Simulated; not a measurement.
[Cu(II)A2B2]: PBE-D4/def2-SVP single points on relaxed structures, gas phase. HOMO and LUMO are taken over both spins. Binding counts from free atoms in the multiplicity of their measured ground term, without zero-point energy. Names give formal oxidation states. The structures are stationary points that may keep the symmetry of their start.

```json
{"species": "cis-Cu(H2O)2Cl2 (CuCl2O2H4)", "atoms": "9", "state": "doublet", "geometry": "PBE-D4/def2-SVP", "HOMO (eV)": "-5.85", "LUMO (eV)": "-4.97", "gap (eV)": "0.88", "binding per atom (eV)": "3.20", "point group (within 0.1 Å)": "C2"}
{"species": "cis-Cu(NH3)2Cl2 (CuN2Cl2H6)", "atoms": "11", "state": "doublet", "geometry": "r2SCAN-D4/def2-SVP", "HOMO (eV)": "-4.82", "LUMO (eV)": "-3.97", "gap (eV)": "0.85", "binding per atom (eV)": "3.19", "point group (within 0.1 Å)": "C2"}
{"species": "CuBr2(NCMe)2 (C4H6Br2CuN2)", "atoms": "15", "state": "doublet", "geometry": "PBE-D4/def2-SVP", "HOMO (eV)": "-4.81", "LUMO (eV)": "-4.18", "gap (eV)": "0.62", "binding per atom (eV)": "4.24", "point group (within 0.1 Å)": "–"}
{"species": "Cu(NH3)2(NCS)2 (C2H6CuN4S2)", "atoms": "15", "state": "doublet", "geometry": "r2SCAN-D4/def2-SVP", "HOMO (eV)": "-4.47", "LUMO (eV)": "-3.91", "gap (eV)": "0.57", "binding per atom (eV)": "4.08", "point group (within 0.1 Å)": "C2"}
{"species": "trans-Cu(OH)2(SMe2)2 (C4H14CuO2S2)", "atoms": "23", "state": "doublet", "geometry": "PBE-D4/def2-SVP", "HOMO (eV)": "-3.90", "LUMO (eV)": "-3.17", "gap (eV)": "0.73", "binding per atom (eV)": "3.74", "point group (within 0.1 Å)": "C2"}
```

The gap (eV) runs from 0.57 (Cu(NH3)2(NCS)2) to 0.88 (cis-Cu(H2O)2Cl2).

Time and hardware: 15 of the runs behind this (inputs of 9 to 23 atoms) took 2.2 s to 2.2 min of wall time each (median 11 s), on 2 to 4 threads of various AMD EPYC and Arm Neoverse processors, plus one NVIDIA H100 GPU for 3 of the runs. The hosts and some GPUs were shared with other jobs. The program was a development build.
